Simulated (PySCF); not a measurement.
# Name the molecule from its bond curve

A diatomic of charge 0 contains At. Its singlet curve at RHF-SCS-MP2 in a double-zeta basis (scalar-relativistic core potentials, PySCF), in eV from the separated fragments:

(R (Å), E (eV)): (1.469, -2.138), (1.537, -2.511), (1.605, -2.717), (1.657, -2.788), (1.708, -2.802), (1.759, -2.772), (1.828, -2.676), (1.913, -2.493), (2.015, -2.214), (2.152, -1.791)

The fit gives ωe = 2208 cm⁻¹ and the rotational constant Bₑ = 5.836 cm⁻¹.

Question: Which atom is the partner?

Answer: The minimum lies at 1.697 Å, so the reduced mass is 16.8576 u Å² cm⁻¹/(Bₑ·Re²) = 1.003 u. With At at 209.99 u the partner weighs about 1.0 u: H. The molecule is HAt.

Correlated steps freeze 4 core orbitals. Spin–orbit coupling is left out, which matters for elements this heavy, above all for dissociation energies.
